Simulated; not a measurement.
Bk12+, configuration [Hg] 5f(5/2: 3, 7/2: 0) 6p(1/2: 1, 3/2: 1). Calculated with a radial shooting solver on a logarithmic mesh with Libxc functionals: Dirac Kohn-Sham, PBE, spin-unpolarised, spherical densities, finite nucleus; Fermi nuclear charge, rms radius 5.82 fm (estimated from 0.836 A^(1/3) + 0.57 fm).

X-ray form factor f0, the Fourier transform of the density (f0(0) = 85):

sin(theta)/lambda (1/angstrom)  f0 (electrons)
0.05                                    84.551
0.1                                     83.241
0.15                                    81.172
0.2                                     78.499
0.25                                    75.397
0.3                                     72.045
0.4                                     65.194
0.5                                     58.810
0.6                                     53.234
0.8                                     44.422
1                                       37.873
1.25                                    31.596
1.5                                     26.589
2                                       19.329

Time and hardware: the run behind this took 0.19 s of wall time on one thread (processor not recorded).
